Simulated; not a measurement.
Reaction (formal exchange of groups at the Si–Cl bond): `C[SiH](Cl)[NH][AlH2]` + `[SiH3]C1CO1` → `C[SiH]([SiH3])[NH][AlH2]` + `ClC1CO1`

Isolated molecules relaxed with PBE0-D4/def2-TZVP; ΔE leaves out vibrations. CBS: MP2 limit from def2 TZ/QZ plus the TZ coupled-cluster correction, frozen cores. Functionals use def2-TZVPP. One conformer a species, not always the lowest.

`C[SiH](Cl)[NH][AlH2]`:

Z-matrix (Å, degrees):
```
C
Si 1 1.856
H 1 1.093 2 110.7
H 1 1.092 2 110.7 3 119.6
H 1 1.093 2 110.4 3 -120.1
Cl 2 2.076 1 106.5 3 -62.7
N 2 1.713 1 113.0 3 59.5
H 2 1.481 1 112.7 3 -178.9
Al 7 1.787 2 128.7 1 138.0
H 7 1.013 2 114.8 1 -47.1
H 9 1.582 7 117.3 2 177.4
H 9 1.579 7 117.9 2 -3.6
```

`[SiH3]C1CO1`:

Cartesian coordinates in Å:
```
Si 0.083 -1.258 0.684
C -0.476 0.118 -0.461
C 0.166 1.437 -0.433
O 0.479 0.519 -1.454
H -0.846 -1.350 1.843
H 0.084 -2.559 -0.033
H 1.454 -0.944 1.160
H -1.501 0.096 -0.835
H 0.963 1.635 0.280
H -0.406 2.306 -0.750
```

`C[SiH]([SiH3])[NH][AlH2]`:

```xyz
15

C    -0.951    1.409   -1.211
Si   -0.156   -0.093   -0.424
Si    2.141   -0.118   -0.913
N    -0.403   -0.157    1.291
Al   -1.275   -1.373    2.259
H    -0.801    1.403   -2.295
H    -2.025    1.423   -1.013
H    -0.520    2.334   -0.819
H    -0.783   -1.328   -0.975
H     2.780   -1.372   -0.424
H     2.405    0.000   -2.376
H     2.819    1.028   -0.239
H     0.045    0.590    1.809
H    -1.991   -2.559    1.498
H    -1.285   -1.186    3.832
```

`ClC1CO1`:

Z-matrix (Å, degrees):
```
C
C 1 1.452
O 1 1.384 2 60.5
Cl 1 1.755 2 120.2 3 106.1
H 1 1.085 2 122.6 3 -104.7
H 2 1.086 1 120.0 3 102.5
H 2 1.086 1 118.3 3 -103.0
```

Task: Is it downhill or uphill in electronic energy at CCSD(T)/CBS, and by how much? (An estimate is asked.)

Result: the program gave: Uphill: ΔE = +163.3 kJ/mol.

Task: What do these levels give: B2PLYP, r2SCAN, PBE0, HF/def2-TZVPP, MP2/def2-QZVPP, HF/CBS(def2)? (An estimate is asked.)

Result: Computed: B2PLYP 161.9, r2SCAN 154.6, PBE0 147.9, HF/def2-TZVPP 176.3, MP2/def2-QZVPP 172.7, HF/CBS(def2) 177.3 kJ/mol.

Largest T1 diagnostic among the species: 0.012.

From PBE to PBE0 (25 % exact exchange), in def2-TZVPP and without D4, ΔE moves by +10.0 kJ/mol. In def2-TZVPP, CCSD(T) changes the Hartree–Fock value by −17.2 kJ/mol (the triples alone add −3.3 kJ/mol) and MP2 changes it by −6.3 kJ/mol.

Wall-clock times of runs on species here (7 to 15 atoms): PBE0-D4/def2-TZVPP single point (4 runs), 1.5 to 5.5 s each on 2 to 4 threads, plus one NVIDIA H100 GPU for one of the runs; MP2/def2-QZVPP single point (4 runs), 3.6 to 33 s each on 2 to 4 threads, plus one NVIDIA H100 GPU for one of the runs; PBE0-D4/def2-TZVP relaxation (4 runs), 11 to 54 s each on 2 to 4 threads, plus one NVIDIA H100 GPU for one of the runs; CCSD(T)/def2-TZVPP single point (4 runs), 3.9 s to 4.4 min each on 2 to 4 threads, plus one NVIDIA H100 GPU for one of the runs; PBE0-D4/def2-TZVP vibrational analysis (2 runs), 45 s to 2.2 min each on 4 threads. They ran on AMD EPYC 7R13 or Arm Neoverse V1 (where recorded). Some hosts and some GPUs were shared, and the program was a development build.
